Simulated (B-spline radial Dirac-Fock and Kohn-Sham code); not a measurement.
Method: relaxed Dirac-Fock hole states (ΔSCF) with Breit and QED corrections and a finite nucleus. Computed with a B-spline atomic structure program. Free atoms and ions in their tabulated ground configurations, energies from the vacuum level.

**Question.** Order these levels by binding energy, lowest first.
A. Rn⁶⁺ 3p3/2
B. Bk 3p3/2
C. Cf³⁺ 3d5/2
D. Mc 4s
E. W⁷⁺ 3p3/2
F. Po⁴⁺ 3p3/2

**Answer.** E (2406.9 eV), F (3349.7 eV), D (3402.7 eV), A (3617.7 eV), C (4286.2 eV), B (4988.9 eV).

**Question.** Order these levels by binding energy, lowest first.
A. Sg⁺ 5f5/2
B. Ga³⁺ 3d3/2
C. Pm⁺ 5p1/2
D. Hf⁺ 4f7/2
E. Tb³⁺ 4f
F. P²⁺ 3s

**Answer.** D (31.44 eV), C (35.23 eV), F (38.19 eV), E (40.17 eV), A (46.88 eV), B (61.20 eV).

**Question.** Order these levels by binding energy, lowest first.
A. Am³⁺ 5d5/2
B. Ir²⁺ 5s
C. Np⁵⁺ 5d5/2
D. Au⁵⁺ 5p3/2
E. Hs⁶⁺ 5d5/2
F. Ac³⁺ 5s

**Answer.** B (129.3 eV), D (134.9 eV), A (146.6 eV), C (168.4 eV), E (304.5 eV), F (309.2 eV).

**Question.** Order these levels by binding energy, lowest first.
A. Cr⁴⁺ 3p3/2
B. No²⁺ 5d3/2
C. Cf⁴⁺ 6s
D. Tb⁴⁺ 5s
E. At⁷⁺ 5p3/2
F. Lr⁷⁺ 5f

**Answer.** D (103.8 eV), C (109.8 eV), A (113.7 eV), F (122.9 eV), B (187.0 eV), E (212.2 eV).
